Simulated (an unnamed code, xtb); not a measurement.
## Ranking isomers of C6H7NSe

7 gas-phase structures of C6H7NSe, from a drawn sample of its isomers (lower ones may exist). Each was relaxed with GFN2-xTB; where two conformers were screened, the lower at r2SCAN-D4/def2-SVP//GFN2-xTB is listed:

A. `C[Se]c1cccnc1`, a singlet
B. `CC1=C[C@H](C#N)C[Se]1`, a singlet
C. `C=C(C)c1cc[se]n1`, a singlet
D. `Nc1ccc([SeH])cc1`, a singlet
E. `c1cc(C2CC2)n[se]1`, a singlet
F. `C=Cc1[se]ccc1N`, a singlet
G. `c1c[se]c(C2CC2)n1`, a singlet

Q: Make a reasoned guess at their ranking by r2SCAN-D4/def2-SVP//GFN2-xTB single-point energy.

A: Calculated order at r2SCAN-D4/def2-SVP//GFN2-xTB: D (0.000), A (0.451), F (1.035), G (1.086), C (1.175), B (1.225), E (1.354) eV.

Energies above the lowest of each column, in eV; the last columns are at r2SCAN-D4/def2-SVP geometries and were run for some of them only (a dash: not run or not comparable):

| structure | GFN2-xTB | HF/STO-3G | r2SCAN-D4/def2-SVP//GFN2-xTB | r2SCAN-D4/def2-SVP | CCSD(T)/def2-SVP + ΔMP2/def2-TZVPP |
| --- | --- | --- | --- | --- | --- |
| D | 0.000 | 0.483 | 0.000 | 0.000 | 0.000 |
| A | 0.261 | 0.202 | 0.451 | 0.394 | 0.236 |
| F | 1.083 | 1.835 | 1.035 | 0.996 | 0.805 |
| G | 0.505 | 1.042 | 1.086 | – | – |
| C | 0.624 | 1.321 | 1.175 | – | – |
| B | 1.159 | 0.000 | 1.225 | – | – |
| E | 0.508 | 1.181 | 1.354 | – | – |

CCSD(T)/def2-SVP + ΔMP2/def2-TZVPP puts D lowest of those it was run on; HF/STO-3G picks B. Flexible structures stand in one conformer each, not always the lowest. Frequencies (GFN2-xTB) were run for A, D, F alone. The ΔMP2 step shifts differences by up to 0.187 eV, which makes them less sure. ΔMP2 is the change of the MP2 energy from the smaller to the larger basis.

Over these structures GFN2-xTB departs from r2SCAN-D4/def2-SVP//GFN2-xTB by 0.298 eV on average once a common shift is removed. The r2SCAN-D4/def2-SVP//GFN2-xTB energy: about 2.9 s on a shared host (unnamed code, xtb 6.7.1).

Hardware for the timed runs behind this: 4 threads of Arm Neoverse V1. The machines were shared, and the unnamed code was a development build.
